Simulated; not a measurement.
Reactions of C2H5BrOSi, SMILES `O[Si]1(Br)CC1`.

Gas-phase electronic energies from the program, PBE0-D4/def2-TZVP geometries. CCSD(T)/CBS adds triple-zeta CCSD(T) − MP2 to the extrapolated MP2 energy (def2 sets, frozen cores). def2 core potentials past Kr. For Br, Ge, Hf, In outer-core shells are correlated without core-valence functions, which leaves a few kJ/mol of doubt a bond. Scalar relativity is left out up to krypton. Each species was taken in one conformer, which may not be the lowest.

Order these by ΔE at CCSD(T)/CBS, lowest first. (Best estimate.)
A. `O[Si]1(Br)CC1` + `Cl[SiH](Cl)[O][GeH3]` → `Cl[Si]1(Br)CC1` + `O[SiH](Cl)[O][GeH3]`
B. `O[Si]1(Br)CC1` + `[NH2][Ge][F]` → `F[Si]1(Br)CC1` + `[NH2][Ge][OH]`
C. `O[Si]1(Br)CC1` + `[NH2][Hf]([NH2])([F])[Cl]` → `N[Si]1(O)CC1` + `[NH2][Hf]([F])([Cl])[Br]`
D. `O[Si]1(Br)CC1` + `[OH][InH][OH]` → `Br[SiH]1CC1` + `[OH][In]([OH])[OH]`

C (-0.61 eV), A (-0.09 eV), B (+0.05 eV), D (+0.74 eV).

Largest T1 diagnostic: 0.017, for `[OH][In]([OH])[OH]`.

Wall times of runs on species here: PBE0-D4/def2-TZVP vibrational analysis (8 runs), 29 s to 4.6 min each. They ran on 2 to 4 threads of various AMD EPYC and Arm Neoverse processors (where recorded). Some shared hosts; development build.
